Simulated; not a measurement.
Cf4+, configuration [Rn] 5f7 6d1 (not the ground configuration). Method: scalar-relativistic Kohn-Sham, LDA (Slater exchange, Perdew-Wang correlation), spin-polarised, spherical densities, finite nucleus; open shells are filled with parallel spins first (spin-orbit coupling, left out, can overturn this in heavy ions); Fermi nuclear charge, rms radius 5.84 fm (estimated from 0.836 A^(1/3) + 0.57 fm); computed with a radial shooting solver on a logarithmic mesh with Libxc functionals.

Normalised radial functions P(r) = r R(r), r in bohr:

```
   r/bohr * 6s down, o 5f down (the largest magnitude, 1.05, reaches the edge; | marks zero, & curves that meet)
0.0009297                             o *
  0.00126                             o  *
 0.001708                             o  *
 0.002296                             o  *
 0.003112                             o   *
 0.004217                             o   *
  0.00567                             o   *
 0.007684                             o  *
  0.01041                             o *
  0.01411                             &
  0.01898                          *  o
  0.02572                        *    o
  0.03485                       *     o
  0.04686                          *  |o
  0.06351                             | &
  0.08607                             |    o *
   0.1157                             |      *o
   0.1568                           * |           o
   0.2125                  *          |             o
   0.2858                       *     |          o
   0.3873                            o|         *
   0.5249              o              |              *
   0.7057    o                      * |
   0.9564  o   *                      |
    1.296  *      o                   |
    1.743             *   o           |
    2.362                        &    |
    3.201                           o*|
    4.303                             &
    5.832                             &
```

6s down: eigenvalue -101.76 eV, 5 radial nodes at r = 0.0137, 0.0571, 0.147, 0.322, 0.685 bohr, <r> = 1.26 bohr, 90 % of the charge inside 1.79 bohr. 5f down (empty): eigenvalue -51.292 eV, 1 radial node at r = 0.383 bohr, <r> = 1.06 bohr, 90 % of the charge inside 1.66 bohr.

Time and hardware: the calculation behind this needed 0.76 s of wall time on one thread (processor not recorded).
